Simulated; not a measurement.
Redistribution: C3H10Si2 + SiH2(SiH3)F → C2H8Si2 + CH7FSi2

Species: C3H10Si2 `C[SiH2]/C=C/[SiH3]`, singlet; SiH2(SiH3)F, singlet; C2H8Si2 `[SiH3]/C=C/[SiH3]`, singlet; CH7FSi2 `C[SiH2][SiH2]F`, singlet. The partners trade CH3 for H; both sit on Si, so the bond types are kept.

Shapes, held fixed at every level: PBE0-D4/def2-TZVP. Flexible molecules stand in one conformer, not always the lowest. Programs: an electronic-structure code. The zero-point and thermal change to 298 K, harmonic and unscaled (PBE0-D4/def2-TZVP), is +0.5 kJ/mol.

```tsv
level	kind	ΔH(298 K) (kJ/mol)	less CCSD(T)/CBS estimate
HF/def2-TZVPP	Hartree–Fock	+4.1	-0.2
SPW92/def2-TZVPP	LDA	+4.2	-0.1
PBE0-D4/def2-TZVPP	global hybrid	+3.7	-0.6
MP2/def2-SVP	perturbation theory	+3.0	-1.3
CCSD(T)/def2-SVP	coupled cluster or CI	+2.9	-1.4
CCSD(T)/def2-TZVPP	coupled cluster or CI	+4.5	+0.2
CCSD/def2-TZVPP	coupled cluster or CI	+4.4	+0.1
CCSD(T)/CBS estimate	coupled cluster or CI	+4.3	0.0
```

The highest level, CCSD(T)/CBS estimate, gives ΔH(298 K) = +4.3 kJ/mol; the levels span +2.9 to +4.5. The column of differences is taken from that level and isn't an error. No measured value is set beside it here. The CBS estimate extrapolates MP2 from def2-TZVPP and def2-QZVPP and adds CCSD(T) − MP2 in the triple-zeta set, cores frozen.

Run times: 20 of the runs behind this (inputs of 8 to 15 atoms) took 0.9 s to 6.1 min of wall time each (median 4.2 s), on 2 to 4 threads of various AMD EPYC and Intel Xeon processors (where recorded), plus one NVIDIA H100 GPU for 2 of the runs. Some hosts and some GPUs were shared, and the program was a development build.
